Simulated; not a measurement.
Other settings, tried on C6H10CoO6 (relaxed from a model of cis-Co(H2O)2(malonaldehydate)2, whose bonding it doesn't keep).

```yaml
crystal:
  periodic: [false, false, false]
  atoms:
    - {symbol: C, position_ang: [-2.012062, 1.390557, 0.860796]}
    - {symbol: C, position_ang: [-1.728164, 2.599993, 0.220176]}
    - {symbol: C, position_ang: [-0.460986, 2.904718, -0.350187]}
    - {symbol: C, position_ang: [0.540141, -2.813671, -0.607103]}
    - {symbol: C, position_ang: [0.424490, -2.596303, -1.991165]}
    - {symbol: C, position_ang: [0.325983, -1.325517, -2.603904]}
    - {symbol: Co, position_ang: [0.435307, 0.039828, -0.092268]}
    - {symbol: O, position_ang: [0.594934, -0.759373, 2.776042]}
    - {symbol: O, position_ang: [2.112662, 0.499950, 1.048693]}
    - {symbol: O, position_ang: [-1.255785, 0.353454, 0.941315]}
    - {symbol: O, position_ang: [0.532608, 2.135827, -0.440750]}
    - {symbol: O, position_ang: [0.567738, -1.914881, 0.305212]}
    - {symbol: O, position_ang: [0.321469, -0.179952, -2.045317]}
    - {symbol: H, position_ang: [0.624702, -1.545692, 2.177591]}
    - {symbol: H, position_ang: [-0.272716, -0.368870, 2.516816]}
    - {symbol: H, position_ang: [1.708963, 0.128876, 1.905504]}
    - {symbol: H, position_ang: [2.090355, 1.474611, 1.124434]}
    - {symbol: H, position_ang: [-2.998827, 1.304855, 1.377141]}
    - {symbol: H, position_ang: [-2.496262, 3.386313, 0.231715]}
    - {symbol: H, position_ang: [-0.329086, 3.951827, -0.730623]}
    - {symbol: H, position_ang: [0.617974, -3.870768, -0.258159]}
    - {symbol: H, position_ang: [0.414799, -3.478450, -2.647476]}
    - {symbol: H, position_ang: [0.241764, -1.317322, -3.718495]}
basis:
  gaussian: {orbitals: cc-pVDZ}
magnetization: {spin_polarized: true, initial_magnetization: 3}
hamiltonian: {xc: {name: B2PLYP}}
scf: {omitted_lower_state_checks: [starts]}
output: {forces: true}
```

```sh
$ dft run in.yaml --threads 2 --pin off --events-out ev --progress --plain --max-ram 22528MiB --backend cuda --devices 0, --max-vram 18GiB
```

Output, abridged:

```
Functional definition: B2PLYP
2455 factors; integrals over basis functions are off by at most 1.3e-3 eV
mean field evaluation 1: about -56225.9944 eV, gradient 8.8e1 eV
mean field evaluation 2: about -56226.2360 eV, gradient 8.8e1 eV
mean field evaluation 4: about -56184.2722 eV, gradient 1.5e2 eV
mean field evaluation 8: about -56254.5646 eV, gradient 1.4e0 eV
mean field evaluation 16: about -56254.7087 eV, gradient 4.4e-3 eV
mean field -56254.70868288 eV, -2067.3224132848 hartree, gradient 2.7e-6 eV, S^2 3.756096; 0 other end points of the search recorded, 0 dependent functions left out
17 core orbitals not correlated: weight in the atoms' cores, before any rotation towards them, 1.000 or more for the frozen orbitals, at most 0.000 for the correlated occupied ones
reference -56254.70892112 eV, -2067.3224220401 hartree; 45, 42 occupied and 199, 202 virtual orbitals, 2455 factors
second order -79.49526938 eV of doubles, -0.00000000 eV of singles
Total energy: -56276.17264386 eV, -2068.1111993018 hartree
Atom 0 at    -2.012062     1.390557     0.860796 Å, force    -0.270537     0.157957     0.033402 eV/Å
Atom 1 at    -1.728164     2.599993     0.220176 Å, force    -0.101751     0.081202     0.061915 eV/Å
Atom 2 at    -0.460986     2.904718    -0.350187 Å, force    -0.124033     0.283277    -0.017505 eV/Å
Atom 3 at     0.540141    -2.813671    -0.607103 Å, force     0.004217    -0.149595    -0.105045 eV/Å
Atom 4 at     0.424490    -2.596303    -1.991165 Å, force     0.013836    -0.177803    -0.041429 eV/Å
Atom 5 at     0.325983    -1.325517    -2.603904 Å, force    -0.030151    -0.008825    -0.242522 eV/Å
Atom 6 at     0.435307     0.039828    -0.092268 Å, force     0.026600     0.258253     0.062005 eV/Å
Atom 7 at     0.594934    -0.759373     2.776042 Å, force    -0.386395    -0.259050    -0.319315 eV/Å
Atom 8 at     2.112662     0.499950     1.048693 Å, force    -0.205826     0.167001     0.548722 eV/Å
Atom 9 at    -1.255785     0.353454     0.941315 Å, force    -0.081039     0.080289     0.072447 eV/Å
Atom 10 at     0.532608     2.135827    -0.440750 Å, force    -0.073721     0.098558    -0.045605 eV/Å
Atom 11 at     0.567738    -1.914881     0.305212 Å, force     0.017499    -0.341350    -0.142309 eV/Å
Atom 12 at     0.321469    -0.179952    -2.045317 Å, force     0.003409    -0.314623    -0.337315 eV/Å
Atom 13 at     0.624702    -1.545692     2.177591 Å, force    -0.038769     0.376915     0.366466 eV/Å
Atom 14 at    -0.272716    -0.368870     2.516816 Å, force     0.372113    -0.200940     0.155500 eV/Å
Atom 15 at     1.708963     0.128876     1.905504 Å, force     0.333446     0.319019    -0.458628 eV/Å
Atom 16 at     2.090355     1.474611     1.124434 Å, force     0.039237    -0.418833     0.024788 eV/Å
Atom 17 at    -2.998827     1.304855     1.377141 Å, force     0.310594     0.037614    -0.181874 eV/Å
Atom 18 at    -2.496262     3.386313     0.231715 Å, force     0.227916    -0.225230     0.001153 eV/Å
Atom 19 at    -0.329086     3.951827    -0.730623 Å, force    -0.040503    -0.358537     0.113408 eV/Å
Atom 20 at     0.617974    -3.870768    -0.258159 Å, force    -0.028341     0.348515    -0.116500 eV/Å
Atom 21 at     0.414799    -3.478450    -2.647476 Å, force     0.001206     0.262801     0.192925 eV/Å
Atom 22 at     0.241764    -1.317322    -3.718495 Å, force     0.030995    -0.016614     0.375320 eV/Å
Dipole moment:    -0.199483    -0.049388    -0.004230 e Å
Checks for a lower state left out: starts
```

Run time 12 s (2 threads of AMD EPYC 7R13 on a shared host and a share (18 GiB) of an NVIDIA H100 80GB HBM3), peak host memory 2.4 GiB.

Correlated methods freeze 17 core orbitals; core or outer-core shells of Co are correlated, in sets that lack core-valence functions.
